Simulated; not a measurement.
Reactions of C2H9BOSi (`BOC(C)[SiH3]`).

Calculated with an electronic-structure code (gas phase, PBE0-D4/def2-TZVP geometries, no zero-point term in ΔE). CBS: MP2 limit from def2 TZ/QZ plus the TZ coupled-cluster correction, frozen cores. This one scheme is used for every species. Functionals use def2-TZVPP. def2 core potentials past Kr. For Br, I, Sb, Se outer-core shells are correlated without core-valence functions, which leaves a few kJ/mol of doubt a bond. Scalar relativity is left out up to krypton. One conformer a species, not always the lowest. Close contacts that the SMILES don't draw, and that count in the energies: Br···B 2.50 Å in `B[SiH](Cl)Br`.

```
                                                                    reaction  MP2/CBS(def2) (eV)  ωB97X-V (eV)  PBE0-D4 (eV)  r2SCAN-D4 (eV)  CCSD(T)/CBS(def2) (eV)
        `BOC(C)[SiH3]` + `[F][SbH][SiH3]` → `[F][Sb]([SiH3])[SiH3]` + `BOCC`               -0.64         -0.56         -0.66           -0.62                   -0.61
                   `BOC(C)[SiH3]` + `NC(O)(O)F` → `OC(O)(F)N[SiH3]` + `BOCC`               -0.69         -0.65         -0.60           -0.64                   -0.65
`BOC(C)[SiH3]` + `[Cl][Al]([Cl])[SeH]` → `C[Se][Al]([Cl])[Cl]` + `BOC[SiH3]`                0.19          0.21          0.19            0.20                    0.20
              `BOC(C)[SiH3]` + `Cl[SiH2]Br` → `B[SiH](Cl)Br` + `CC(O)[SiH3]`                1.81          1.80          1.63            1.69                    1.78
                                  `BOC(C)[SiH3]` + HI → `CC([SiH3])I` + `BO`               -0.75         -0.43         -0.50           -0.48                   -0.60
                   `BOC(C)[SiH3]` + `O[SiH2]S` → `BO[SiH2]S` + `CC(O)[SiH3]`                0.19          0.18          0.19            0.21                    0.18
```

Largest T1 diagnostic: 0.014, for `[F][Sb]([SiH3])[SiH3]`.

Wall times of runs on species here (2 to 14 atoms): PBE0-D4/def2-TZVPP single point (17 runs), 0.35 to 6.5 s each; wB97X-V/def2-TZVPP single point (17 runs), 0.9 to 14 s each; PBE0-D4/def2-TZVP relaxation (17 runs), 2 to 58 s each; PBE0-D4/def2-TZVP vibrational analysis (14 runs), 3.6 s to 6 min each. They ran on 2 to 4 threads of various AMD EPYC, Arm Neoverse and Intel Xeon processors (where recorded). Some hosts were shared, so the times are rough. The program was a development build.
